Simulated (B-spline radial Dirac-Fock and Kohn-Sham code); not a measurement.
X-ray scattering factor of Mn⁴⁺

System: Mn⁴⁺, configuration [Ar] 3d2 4p1 (not the ground configuration).

Input of the calculation (task.json; shells as n, l, electrons):

```json
{"items": [{
  "Z": 25,
  "q": 4,
  "cfg": [[1, 0, 2], [2, 0, 2], [2, 1, 6], [3, 0, 2], [3, 1, 6], [3, 2, 2], [4, 1, 1]],
  "A": 55,
  "rrms": 3.7057,
  "do": ["scatter"],
  "s": [0.0, 0.06, 0.07, 0.09, 0.12, 0.15, 0.18, 0.23, 0.29, 0.36, 0.46, 0.57, 0.72, 0.9, 1.13, 1.42, 1.78, 2.24, 2.81, 3.53, 4.43, 5.55, 6.97],
  "pz": [0, 0.1, 0.15, 0.22, 0.32, 0.47, 0.68, 1.0, 1.5, 2.2, 3.2, 4.7, 6.9, 10.0, 15.0, 22.0, 32.0, 47.0, 69.0, 100.0, 150.0],
  "hv_scatter": [1000, 2000, 5000, 17479.3, 30000, 200000, 500000, 1000000]
}]}
```

Run with: `python xray_run.py task.json out`

Level of theory: configuration-average Dirac-Fock orbitals; a radial finite-basis atomic code. f₀ is the Fourier transform of the spherical electron density, S the Waller-Hartree incoherent function, and s = sin θ/λ.

```tsv
s (Å⁻¹)	f₀	S
0	21.000	0.000
0.06	20.601	0.544
0.07	20.463	0.718
0.09	20.138	1.105
0.12	19.549	1.734
0.15	18.876	2.373
0.18	18.153	3.001
0.23	16.907	4.043
0.29	15.422	5.305
0.36	13.763	6.731
0.46	11.629	8.542
0.57	9.748	10.183
0.72	8.016	11.900
0.9	6.823	13.375
1.13	5.864	14.739
1.42	4.811	16.073
1.78	3.601	17.327
2.24	2.467	18.380
2.81	1.712	19.135
3.53	1.309	19.693
4.43	1.071	20.150
5.55	0.850	20.519
6.97	0.611	20.775
```

f₀ starts at the number of electrons, 21, and has fallen to half at s ≈ 0.53 Å⁻¹. The sum of ⟨r²⟩ over the electrons is 15.59 bohr².
